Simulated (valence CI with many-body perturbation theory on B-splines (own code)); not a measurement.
# Th58+: electric-dipole lines

Level of theory: valence CI with perturbative core correlation (CI+MBPT): four valence electrons over a frozen Dirac-Fock core [Ar] 3d10, radial functions for each j: 11 s, 11 p, 9 d, 7 f, 5 g, 2 h, 1 i, with the one-electron correlation potential Σ1, the two-electron term Σ2, the three-electron term Σ3, Breit, model QED; selected CI, second order for the rest (own B-spline code, finite nucleus).

The last digits are not significant, and no measured levels were compared; by estimate large intervals hold to a few tenths of a per cent, small ones and those within an open d or f shell to about a per cent.

Lines 51 to 100 of 253 in falling wavelength, among levels below 8121.4 × 10³ cm⁻¹, chosen from the strongest by gf and those to the six lowest levels. Wavelengths and rates use the calculated energies. Electric multipoles are in the length gauge, E1 and E2 with the static RPA response of the core. Weak lines are less certain than strong ones. Lines between different terms over intervals too small for the method are left out, as are lines whose strength nearly cancels. The highest levels of a list are the least certain.

Levels are named by their leading jj configuration (3d3/2^4 stands for four electrons in 3d with j = 3/2), which in mixed levels can hold well under half, so a name can repeat and another be missing. Letters in brackets count levels of one name in rising energy.

```tsv
λ vac (Å)	Upper	Lower	A (s⁻¹)	S (a.u.)
78.23	(4s 4p1/2 4p3/2 4d3/2) J=1 [d]	(4s^2 4p3/2 4d3/2) J=2	3.23e+10	2.29e-02
78.16	(4s 4p1/2 4p3/2^2) J=1 [b]	(4s^2 4p3/2^2) J=2	3.14e+10	2.22e-02
77.87	(4p1/2^2 4p3/2^2) J=2	(4s 4p1/2 4p3/2^2) J=3	9.18e+10	1.07e-01
77.63	(4s 4p1/2 4p3/2 4d5/2) J=4 [c]	(4s^2 4p3/2 4d5/2) J=4	2.07e+10	4.31e-02
77.59	(4s 4p1/2^2 4p3/2) J=1	(4s^2 4p1/2 4p3/2) J=1	2.05e+10	1.42e-02
77.19	(4s 4p1/2 4p3/2 4d3/2) J=2 [d]	(4s^2 4p3/2 4d3/2) J=3	5.28e+10	6.00e-02
72.40	(4p1/2^2 4p3/2^2) J=2	(4s 4p1/2 4p3/2^2) J=2 [a]	2.79e+10	2.62e-02
64.23	(4s 4p1/2^2 4d3/2) J=1	(4s 4p1/2^2 4p3/2) J=1	4.17e+10	1.64e-02
63.68	(4s 4p1/2 4p3/2 4d3/2) J=2 [a]	(4s 4p1/2 4p3/2^2) J=3	3.10e+10	1.98e-02
62.54	(4s 4p1/2^2 4d3/2) J=2	(4s 4p1/2^2 4p3/2) J=1	5.42e+09	3.27e-03
62.20	(4s 4p1/2 4p3/2 4d3/2) J=2 [b]	(4s 4p1/2 4p3/2^2) J=2 [b]	3.37e+10	2.00e-02
60.49	(4s^2 4p1/2 4d3/2) J=2	(4s^2 4p1/2 4p3/2) J=2	3.39e+10	1.85e-02
59.47	(4s 4p1/2^2 4d5/2) J=3	(4s^2 4p1/2 4d3/2) J=2	7.00e+07	5.08e-05
58.88	(4s^2 4p1/2 4d3/2) J=2	(4s^2 4p1/2 4p3/2) J=1	2.44e+09	1.23e-03
58.43	(4s 4p1/2^2 4d3/2) J=1	(4s 4p1/2^2 4p3/2) J=2	1.26e+10	3.71e-03
57.03	(4s 4p1/2^2 4d3/2) J=2	(4s 4p1/2^2 4p3/2) J=2	4.92e+10	2.25e-02
56.57	(4s 4p1/2^2 4d5/2) J=2	(4s^2 4p1/2 4d3/2) J=2	1.90e+09	8.50e-04
53.84	(4s^2 4p1/2 4d3/2) J=1	(4s^2 4p1/2 4p3/2) J=2	1.11e+07	2.57e-06
53.08	(4s 4p1/2^2 4f5/2) J=3	(4s 4p1/2^2 4d5/2) J=3	2.30e+10	1.19e-02
52.56	(4s^2 4p1/2 4d3/2) J=1	(4s^2 4p1/2 4p3/2) J=1	2.63e+10	5.65e-03
50.56	(4s 4p1/2^2 4f7/2) J=3	(4s 4p1/2^2 4d5/2) J=2	3.11e+11	1.39e-01
49.97	(4s^2 4p1/2 4f7/2) J=3	(4s^2 4p1/2 4d5/2) J=3	3.12e+10	1.35e-02
49.91	(4s^2 4p1/2 4f7/2) J=4	(4s^2 4p1/2 4d5/2) J=3	3.11e+11	1.71e-01
49.71	(4s^2 4p1/2 4f7/2) J=3	(4s^2 4p1/2 4d5/2) J=2	3.75e+11	1.59e-01
49.34	(4s 4p1/2^2 4f7/2) J=4	(4s 4p1/2^2 4d5/2) J=3	2.98e+11	1.59e-01
48.50	(4s 4p1/2 4p3/2 4d5/2) J=1 [a]	(4s 4p1/2 4p3/2^2) J=1 [b]	1.04e+11	1.76e-02
48.45	(4s 4p1/2^2 4f7/2) J=3	(4s 4p1/2^2 4d5/2) J=3	2.93e+10	1.15e-02
47.55	(4s 4p1/2 4p3/2 4d5/2) J=2 [b]	(4s 4p1/2 4p3/2^2) J=2 [b]	1.98e+11	5.27e-02
47.22	(4s 4p1/2 4p3/2 4d5/2) J=2 [b]	(4s 4p1/2 4p3/2^2) J=1 [a]	6.49e+10	1.69e-02
46.29	(4s 4p1/2 4p3/2 4d5/2) J=1 [b]	(4s 4p1/2 4p3/2^2) J=1 [b]	1.31e+11	1.92e-02
45.98	(4s 4p1/2 4p3/2 4d5/2) J=1 [a]	(4s 4p1/2 4p3/2^2) J=0	1.98e+11	2.85e-02
45.96	(4s 4p1/2 4p3/2 4d5/2) J=1 [b]	(4s 4p1/2 4p3/2^2) J=2 [b]	1.10e+11	1.58e-02
45.93	(4s 4p1/2^2 4d5/2) J=2	(4s 4p1/2^2 4p3/2) J=1	5.01e+11	1.20e-01
45.80	(4s 4p1/2 4p3/2 4d5/2) J=3 [a]	(4s 4p1/2 4p3/2^2) J=3	1.04e+11	3.45e-02
45.52	(4s^2 4p3/2 4d5/2) J=2	(4s^2 4p3/2^2) J=2	4.51e+11	1.05e-01
45.13	(4s^2 4p1/2 4d5/2) J=2	(4s^2 4p1/2 4p3/2) J=2	9.80e+10	2.22e-02
45.02	(4s 4p1/2 4p3/2 4d5/2) J=2 [a]	(4s 4p1/2 4p3/2^2) J=2 [a]	4.54e+11	1.02e-01
44.97	(4s 4p1/2 4p3/2 4d5/2) J=1 [c]	(4s 4p1/2 4p3/2^2) J=1 [b]	1.06e+11	1.43e-02
44.92	(4s^2 4p1/2 4d5/2) J=3	(4s^2 4p1/2 4p3/2) J=2	5.99e+11	1.87e-01
44.85	(4s 4p1/2 4p3/2 4d5/2) J=0	(4s 4p1/2 4p3/2^2) J=1 [b]	7.20e+11	3.21e-02
44.84	(4s 4p1/2 4p3/2 4d5/2) J=3 [b]	(4s 4p1/2 4p3/2^2) J=3	3.88e+11	1.21e-01
44.70	(4s 4p1/2 4p3/2 4d5/2) J=2 [c]	(4s 4p1/2 4p3/2^2) J=1 [b]	1.10e+11	2.42e-02
44.53	(4s 4p1/2^2 4d5/2) J=3	(4s 4p1/2^2 4p3/2) J=2	5.85e+11	1.79e-01
44.39	(4s 4p1/2 4p3/2 4d5/2) J=2 [c]	(4s 4p1/2 4p3/2^2) J=2 [b]	1.46e+11	3.14e-02
44.37	(4s 4p1/2 4p3/2 4d5/2) J=1 [c]	(4s 4p1/2 4p3/2^2) J=1 [a]	7.11e+11	9.20e-02
44.33	(4s 4p1/2 4p3/2 4d5/2) J=4 [b]	(4s 4p1/2 4p3/2^2) J=3	4.33e+11	1.67e-01
44.32	(4s^2 4p1/2 4f5/2) J=2	(4s^2 4p1/2 4d3/2) J=1	3.19e+11	6.86e-02
44.25	(4s 4p1/2 4p3/2 4d5/2) J=0	(4s 4p1/2 4p3/2^2) J=1 [a]	3.70e+11	1.58e-02
44.23	(4s^2 4p1/2 4d5/2) J=2	(4s^2 4p1/2 4p3/2) J=1	7.08e+11	1.51e-01
44.22	(4s 4p1/2 4p3/2 4d5/2) J=2 [b]	(4s 4p1/2 4p3/2^2) J=3	1.70e+11	3.62e-02
```

The calculation behind this took 3.4 min on one thread of Arm Neoverse V1. The host was shared, so the time is rough.
